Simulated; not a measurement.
Charge is removed step by step from the 2s down level of Bk92+, starting from [He] 2s(up 1, down 1) 2p1. Calculated with a radial shooting solver on a logarithmic mesh with Libxc functionals: scalar-relativistic Kohn-Sham, PBE, spin-polarised, spherical densities, finite nucleus; open shells are filled with parallel spins first (spin-orbit coupling, left out, can overturn this in heavy ions); Fermi nuclear charge, rms radius 5.82 fm (estimated from 0.836 A^(1/3) + 0.57 fm).

| removed (e) | E - E(0) (eV) | eigenvalue (eV) |
|---|---|---|
| 0 | 0.000 | -36403 |
| 0.1 | 3641.0 | -36443 |
| 0.2 | 7286.1 | -36483 |
| 0.3 | 10935.1 | -36522 |
| 0.4 | 14588.1 | -36560 |
| 0.5 | 18245.0 | -36598 |
| 0.6 | 21906 | -36635 |
| 0.7 | 25570 | -36672 |
| 0.8 | 29238 | -36708 |
| 0.9 | 32910 | -36744 |

The mean slope of the eigenvalue, de/dn, is 379 eV per electron.

Timing: 10 timed runs behind this took 0.06 s of wall time each, on one thread (processor not recorded).
